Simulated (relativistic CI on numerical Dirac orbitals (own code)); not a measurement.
Forbidden lines of Md CI

Calculated at this level of theory: Dirac equation for one electron, model QED (radiative potential, 1s self-energy scaled to tabulated hydrogen-like ionisation energies) (own radial code, finite nucleus).

CI space: 1s, 2s, 2p, 3s, 3p, 3d, 4s, 4p, 4d, 4f, 5s, 5p, 5d, 5f, 5g, 6s, 6p, 6d. Levels of other configurations are missing.

```tsv
λ vac (nm)	Lower	Upper	Type	A (s⁻¹)	E lower (eV)	E upper (eV)
0.00771	1s 2S_1/2 [1]	6d 2D_5/2 [30]	E2	7.22e+13	0	160835
0.00771	1s 2S_1/2 [1]	6d 2D_3/2 [28]	E2	9.54e+13	0	160770
0.00772	1s 2S_1/2 [1]	6s 2S_1/2 [27]	M1	3.14e+13	0	160517
0.00779	1s 2S_1/2 [1]	5d 2D_5/2 [22]	E2	1.18e+14	0	159099
0.00780	1s 2S_1/2 [1]	5d 2D_3/2 [19]	E2	1.58e+14	0	158987
0.00782	1s 2S_1/2 [1]	5s 2S_1/2 [18]	M1	5.40e+13	0	158544
0.00795	1s 2S_1/2 [1]	4d 2D_5/2 [15]	E2	2.07e+14	0	155913
0.00796	1s 2S_1/2 [1]	4d 2D_3/2 [12]	E2	2.80e+14	0	155694
0.00801	1s 2S_1/2 [1]	4s 2S_1/2 [11]	M1	1.04e+14	0	154815
0.00832	1s 2S_1/2 [1]	3d 2D_5/2 [9]	E2	3.60e+14	0	149105
0.00834	1s 2S_1/2 [1]	3d 2D_3/2 [7]	E2	5.01e+14	0	148590
0.00846	1s 2S_1/2 [1]	3s 2S_1/2 [6]	M1	2.30e+14	0	146472
0.01019	1s 2S_1/2 [1]	2s 2S_1/2 [3]	M1	5.62e+14	0	121706
0.03303	2p 2P°_1/2 [2]	5f 2F°_5/2 [21]	E2	3.28e+13	121563	159099
0.03609	2p 2P°_1/2 [2]	4f 2F°_5/2 [14]	E2	4.60e+13	121563	155913
0.04087	2p 2P°_3/2 [4]	5f 2F°_7/2 [24]	E2	3.90e+13	128819	159152
0.04559	2p 2P°_3/2 [4]	4f 2F°_7/2 [16]	E2	5.76e+13	128819	156016
0.11739	3d 2D_3/2 [7]	5g 2G_7/2 [23]	E2	1.09e+13	148590	159152
0.12302	3d 2D_5/2 [9]	5g 2G_9/2 [25]	E2	1.17e+13	149105	159183
```

Terms are leading LS components. Brackets give the number of a level in order of energy, since labels repeat. The list gives strong lines, with weight on those to low levels. Levels whose partners in the same complex of configurations lie outside the list can be far off, and so can their lines. Rates are taken at the computed energies, electric ones in the length gauge.

Cost: a run of the calculation behind this took 0.93 s of wall time on one thread (processor not recorded).
